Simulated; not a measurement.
`C=C/C=C/C` + `C=CCN[SiH3]` → `C=CCN([SiH3])C=C` + propene  (substitution at a C–C bond)

Isolated molecules relaxed with PBE0-D4/def2-TZVP; ΔE leaves out vibrations. CBS: MP2 limit from def2 TZ/QZ plus the TZ coupled-cluster correction, frozen cores. Functionals use def2-TZVPP. B3LYP here is the variant with VWN-RPA as its local correlation; programs differ in this. HSE06 is defined as in plane-wave codes. One conformer a species, not always the lowest.

Is it downhill or uphill in electronic energy at CCSD(T)/CBS, and by how much? (Estimate.)

The calculation gave: Uphill: ΔE = +23.0 kJ/mol.

What do these levels give: PBE-D4, revPBE-D4, BLYP-D4, PBE0-D4, B3LYP-D4, r2SCANh-D4, revPBE, BLYP, HSE06, CAM-B3LYP, CCSD(T)/def2-SVP, MP2/def2-QZVPP? (An estimate is asked.)

The calculation gave: PBE-D4 23.3, revPBE-D4 20.1, BLYP-D4 21.3, PBE0-D4 23.4, B3LYP-D4 22.3, r2SCANh-D4 24.9, revPBE 35.6, BLYP 34.8, HSE06 30.0, CAM-B3LYP 27.0, CCSD(T)/def2-SVP 17.9, MP2/def2-QZVPP 21.3 kJ/mol.

Largest T1 diagnostic among the species: 0.012.

In def2-TZVPP, CCSD(T) changes the Hartree–Fock value by −14.0 kJ/mol (the triples alone add −1.9 kJ/mol) and MP2 changes it by −15.1 kJ/mol. Leaving LDA and LC-ωPBE aside and taking each functional with its dispersion term where it has one, the values, not all of them listed here, spread over 9.5 kJ/mol, from ωB97X-V to B97M-V. LDA lies −12.1 kJ/mol from PBE without D4.

Wall-clock times of runs on species here (9 to 18 atoms): revPBE-D4/def2-TZVPP single point (4 runs), 0.8 to 7.5 s each on 2 to 4 threads, plus one NVIDIA H100 GPU for one of the runs; PBE0-D4/def2-TZVP vibrational analysis (3 runs), 38 s to 4.2 min each on 2 to 4 threads. The processor was AMD EPYC 7R13 (where recorded). Some hosts and some GPUs were shared, and the program was a development build.
